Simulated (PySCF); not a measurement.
A side-by-side comparison of computed properties.

First species: C3H7ClO2Si.
Numbering: `[Cl:1][Si@@H:2]1[CH2:3][O:4][CH2:5][CH2:6][O:7]1` (hydrogens: H8 on Si2; H9, H10 on C3; H11, H12 on C5; H13, H14 on C6)

Geometry (GFN2-xTB, Å), atoms numbered from 1 in this order:
```xyz
14
C3H7ClO2Si angstrom
Cl     2.7480    1.2930   -0.9896
Si     1.5060    0.4207    0.3227
C      0.8203   -1.2362   -0.3503
O     -0.4744   -1.0213   -0.9105
C     -1.3617   -0.3808   -0.0335
C     -1.0822    1.1178    0.0773
O      0.2112    1.3667    0.5689
H      2.1151    0.3027    1.6374
H      0.7438   -1.9968    0.4393
H      1.4094   -1.6626   -1.1622
H     -1.3036   -0.8353    0.9666
H     -2.3621   -0.5328   -0.4449
H     -1.7899    1.5853    0.7676
H     -1.1805    1.5792   -0.9109
```

Second species: C3HF4PS.
SMILES with atom numbers: `[F:1][C:2]1=[C:3]([C:4]([F:5])([F:6])[F:7])[P@@H:8]1=[S:9]` (hydrogens: H10 on P8)

Levels: B3LYP/def2-SVPD for HOMO energy, LUMO energy, HOMO–LUMO gap and static isotropic polarisability; TDDFT B3LYP/def2-SVPD for lowest singlet excitation; TDA B3LYP/def2-SVPD for lowest triplet excitation (Tamm–Dancoff). Geometries: GFN2-xTB. Each structure is a single optimised conformer of the isolated species, non-relativistic unless stated. Electronic properties by PySCF.

The conformers computed, where there is a choice (atom-mapped SMILES and torsion angles):
- `[F:1][C:2]1=[C:3]([C:4]([F:5])([F:6])[F:7])[P@@H:8]1=[S:9]`: C2–C3–C4–F5 4°

The conformers of `Cl[Si@@H]1COCCO1` aren't listed.

Values for the first species:

| Quantity | Value |
| --- | --- |
| HOMO energy | -7.01 eV |
| LUMO energy | 0.05 eV |
| HOMO–LUMO gap | 7.06 eV |
| Lowest singlet excitation | 6.04 eV |
| Lowest triplet excitation (Tamm–Dancoff) | 5.64 eV |
| Static isotropic polarisability | 78.9 au |

(1) Estimate the same properties for the second species, and the change in each.

## Answers

(1) 
| property | first | second | second less first |
| --- | --- | --- | --- |
| HOMO energy | -7.01 eV | -7.47 eV | -0.46 eV |
| LUMO energy | 0.05 eV | -1.93 eV | -1.98 eV |
| HOMO–LUMO gap | 7.06 eV | 5.54 eV | -1.52 eV |
| lowest singlet excitation | 6.04 eV | 4.55 eV | -1.49 eV |
| lowest triplet excitation (Tamm–Dancoff) | 5.64 eV | 4.10 eV | -1.54 eV |
| static isotropic polarisability | 78.9 au | 84.9 au | +6.0 au |

On the first: The 8 singlets span 6.04 to 7.74 eV, and their oscillator strengths add up to 0.17. The principal polarisabilities are 70.6, 75.3 and 90.7 au; their mean is the isotropic value.

On the second: In wavenumbers S1 is 36700 cm⁻¹ (1 eV = 8065.54 cm⁻¹). The polarisability is 12.58 Å³ as a volume (1 au = 0.148185 Å³), or 0.99 au for each of the 86 electrons.

Timing: of two timed runs behind this (TDDFT B3LYP/def2-SVPD; inputs of 10 to 14 atoms), the shorter needed 28 s of wall time and the longer 29 s, on one thread of Arm Neoverse V2 or Intel Xeon 6975P-C. The hosts were shared with other jobs, which can slow a run.
